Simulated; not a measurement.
Isolated molecules relaxed with PBE0-D4/def2-TZVP; ΔE leaves out vibrations. CBS: MP2 limit from def2 TZ/QZ plus the TZ coupled-cluster correction, frozen cores. DFT in def2-TZVPP. B3LYP here is the variant with VWN-RPA as its local correlation; programs differ in this. HSE06 is defined as in plane-wave codes. Elements past krypton have def2 core potentials. For Zr outer-core shells are correlated without core-valence functions, which leaves a few kJ/mol of doubt a bond. One conformer a species, not always the lowest.

`[F][Zr]([F])([F])[c]1ccccc1` + tert-butylamine → `CC(C)(C)[NH][Zr]([F])([F])[F]` + benzene  (ligand exchange at a Zr–C bond)

```tsv
level	ΔE (kJ/mol)	difference from CCSD(T)/CBS
r2SCAN-D4	-115.9	-0.1
B3LYP-D4	-115.7	0.1
HSE06-D4	-111.9	3.9
B2PLYP	-114.6	1.2
BLYP	-109.3	6.5
PBE0	-110.3	5.5
B3LYP	-111.9	3.9
r2SCANh	-115.2	0.6
r2SCAN0	-115.2	0.6
CAM-B3LYP	-117.5	-1.7
LC-ωPBE	-116.2	-0.4
HF/def2-SVP	-118.0	-2.2
MP2/def2-SVP	-120.8	-5.0
CCSD/def2-SVP	-119.9	-4.1
SCS-MP2/def2-TZVPP	-115.4	0.4
CCSD/CBS(def2)	-115.9	-0.1
CCSD(T)/CBS	-115.8	0
```

Largest T1 diagnostic among the species: 0.015.

In def2-TZVPP, CCSD(T) changes the Hartree–Fock value by −4.0 kJ/mol (the triples alone add +0.1 kJ/mol) and MP2 changes it by −5.4 kJ/mol. At CCSD(T), def2-SVP lies −3.7 kJ/mol from the extrapolated value and def2-TZVPP +0.4 kJ/mol. The D4 term adds −3.8 kJ/mol with B3LYP and −2.1 kJ/mol with PBE0; it sums over pairs of atoms, weighted by their polarisabilities, and B3LYP, whose exchange is more repulsive, gets the larger term.

CCSD(T)/CBS has its own doubt, a few kJ/mol and more with outer-core shells, so smaller differences from it don't rank the levels.

Wall-clock times of runs on species here (12 to 19 atoms): PBE0-D4/def2-TZVPP single point (4 runs), 2.9 to 12 s each on 4 to 5 threads, plus one NVIDIA H100 GPU for 2 of the runs; PBE0-D4/def2-TZVP vibrational analysis (2 runs), 2.6 to 5.1 min each on 4 threads, plus one NVIDIA H100 GPU for one of the runs. They ran on AMD EPYC 7R13 or Arm Neoverse V1 (where recorded). Some hosts and some GPUs were shared with other jobs. The program was a development build.
